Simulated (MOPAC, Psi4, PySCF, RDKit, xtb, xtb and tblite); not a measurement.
Two geometries of C₁₁H₁₀O₂, SMILES COc1ccccc1-c1ccco1, relaxed at GFN2-xTB with one dihedral held; other torsions can differ between them too.

Structure A

```
23

C      2.2348    -1.9168    -0.7373
O      0.9652    -1.3830    -0.4186
C      0.9649    -0.1688     0.2335
C      0.3210     0.8853    -0.4034
C      0.2706     2.1417     0.1705
C      0.8790     2.3615     1.3952
C      1.4822     1.3123     2.0578
C      1.5115     0.0272     1.5124
C      2.0385    -1.0600     2.3219
C      1.7314    -2.3977     2.3577
C      2.4827    -2.9502     3.4186
C      3.1886    -1.9175     3.9546
O      2.9244    -0.7730     3.3067
H      2.0490    -2.9087    -1.1455
H      2.8869    -1.9975     0.1349
H      2.7298    -1.3001    -1.4965
H     -0.1254     0.6978    -1.3681
H     -0.2310     2.9482    -0.3429
H      0.8657     3.3443     1.8418
H      1.9245     1.4658     3.0306
H      1.0429    -2.9090     1.7170
H      2.4925    -3.9725     3.7369
H      3.8879    -1.8704     4.7658
```

Structure B

```
23

C     -2.3402    -1.9291    -0.5055
O     -1.0640    -1.3280    -0.4566
C     -1.0138    -0.0590     0.0769
C     -1.4240     0.1834     1.3816
C     -1.3317     1.4484     1.9316
C     -0.8172     2.4909     1.1789
C     -0.3887     2.2581    -0.1115
C     -0.4712     0.9880    -0.6871
C     -0.0063     0.7951    -2.0480
C      0.2421    -0.3296    -2.7953
C      0.6893     0.1197    -4.0572
C      0.6845     1.4790    -3.9941
O      0.2708     1.8978    -2.7898
H     -2.1978    -2.8955    -0.9863
H     -2.7665    -2.0846     0.4902
H     -3.0343    -1.3254    -1.0997
H     -1.8177    -0.6316     1.9708
H     -1.6554     1.6161     2.9479
H     -0.7442     3.4817     1.6014
H      0.0210     3.0635    -0.7016
H      0.1311    -1.3429    -2.4734
H      0.9755    -0.4859    -4.8928
H      0.9425     2.2326    -4.7121
```

Task: Which is lower in energy at the level Psi4 1.11 with PBE0-D3(BJ)/def2-SVP // GFN2-xTB, and by how much?

Result: B is lower, by 1.83 kcal/mol (dihedral C1–O2–C3–C4: 120° in A, 60° in B).

E(B) − E(A) in kcal/mol at the other levels, on the same two geometries: GFN2-xTB (xtb and tblite) -1.08; MMFF94 // GFN2-xTB (RDKit) -2.94; PBE0/def2-SVP // GFN2-xTB (Psi4) -2.24; PBE/def2-SVP // GFN2-xTB (Psi4) -2.31; PBE-D3(BJ)/def2-SVP // GFN2-xTB (Psi4) -1.86; UFF // GFN2-xTB (RDKit) -2.36; AM1, restricted, heats of formation // GFN2-xTB (MOPAC) -1.38; PM3, restricted, heats of formation // GFN2-xTB (MOPAC) -0.30; GFN1-xTB // GFN2-xTB (xtb) -1.59; restricted B3LYP/6-31G*, spherical d, density fitting // GFN2-xTB (PySCF) -2.24; restricted B3LYP/3-21G, density fitting // GFN2-xTB (PySCF) -2.93; restricted LDA (SVWN5)/6-31G*, spherical d, density fitting // GFN2-xTB (PySCF) -1.51.
